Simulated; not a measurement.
Consider the formal exchange of groups at a B–N bond: `NB(O)[SeH]` + `C=C` → `C=CB(O)[SeH]` + NH₃.

Program: an electronic-structure code. Geometries: PBE0-D4/def2-TZVP. ΔE: electronic, gas phase. CCSD(T)/CBS adds triple-zeta CCSD(T) − MP2 to the extrapolated MP2 energy (def2 sets, frozen cores). This one scheme is used for every species. Functionals use def2-TZVPP. B3LYP here is the variant with VWN-RPA as its local correlation; programs differ in this. For Se outer-core shells are correlated without core-valence functions, which leaves a few kJ/mol of doubt a bond. Scalar relativity is left out up to krypton. Each species was taken in one conformer, which may not be the lowest.

`NB(O)[SeH]`:

Cartesian coordinates in Å:
```
N 0.105 0.535 0.838
B -0.222 -0.124 -0.359
O -1.383 0.076 -1.050
Se 0.981 -1.443 -1.204
H -0.497 1.208 1.280
H 0.963 0.377 1.332
H -1.979 0.714 -0.653
H 2.031 -1.343 -0.184
```

`C=C`:

```xyz
6

C    -0.046   -0.459    0.474
C     0.046    0.459   -0.474
H    -0.865   -0.463    1.185
H     0.693   -1.246    0.579
H     0.865    0.463   -1.185
H    -0.693    1.246   -0.579
```

`C=CB(O)[SeH]`:

```xyz
10

C     0.469    1.037    1.066
C     0.566   -0.146    0.465
B    -0.377   -0.691   -0.645
O    -0.555   -2.024   -0.838
Se   -1.406    0.427   -1.879
H     1.135    1.335    1.869
H    -0.296    1.756    0.785
H     1.349   -0.820    0.823
H    -0.074   -2.566   -0.207
H    -0.811    1.692   -1.438
```

NH₃:

Z-matrix (Å, degrees):
```
N
H 1 1.013
H 1 1.013 2 107.1
H 1 1.013 2 107.1 3 -114.5
```

Task: Is it downhill or uphill in electronic energy at CCSD(T)/CBS, and by how much? (An estimate is asked.)

Result: Computed: Uphill: ΔE = +73.8 kJ/mol.

Task: What do these levels give: PBE-D4, r2SCAN-D4, PBE, r2SCAN, PBE0, B3LYP, HF/def2-TZVPP, MP2/def2-TZVPP, SCS-MP2/def2-TZVPP, CCSD(T)/def2-TZVPP, SCS-MP2/def2-QZVPP, HF/CBS(def2)? (Estimate.)

Result: Computed: PBE-D4 69.8, r2SCAN-D4 75.2, PBE 73.0, r2SCAN 76.2, PBE0 77.4, B3LYP 82.3, HF/def2-TZVPP 92.7, MP2/def2-TZVPP 73.0, SCS-MP2/def2-TZVPP 75.8, CCSD(T)/def2-TZVPP 74.0, SCS-MP2/def2-QZVPP 75.8, HF/CBS(def2) 92.8 kJ/mol.

Largest T1 diagnostic among the species: 0.012.

From PBE to PBE0 (25 % exact exchange), in def2-TZVPP and without D4, ΔE moves by +4.4 kJ/mol. The D4 term adds −5.1 kJ/mol with B3LYP and −3.0 kJ/mol with PBE0; it sums over pairs of atoms, weighted by their polarisabilities, and B3LYP, whose exchange is more repulsive, gets the larger term.

Wall times of runs on species here (4 to 10 atoms): PBE0-D4/def2-TZVPP single point (4 runs), 0.46 to 3.7 s each on 2 to 4 threads; PBE-D4/def2-TZVPP single point (4 runs), 0.65 to 3 s each on 2 to 4 threads; CCSD(T)/def2-QZVPP single point (2 runs), 7 to 10 s each on 2 threads, plus one NVIDIA H100 GPU for one of the runs; PBE0-D4/def2-TZVP relaxation (4 runs), 2.4 to 49 s each on 2 to 4 threads; MP2/def2-QZVPP single point (2 runs), 16 to 31 s each on 2 to 4 threads; CCSD(T)/def2-TZVPP single point (4 runs), 1.6 s to 4 min each on 2 to 4 threads. They ran on various AMD EPYC, Arm Neoverse and Intel Xeon processors. The hosts and some GPUs were shared, so the times are rough. The program was a development build.
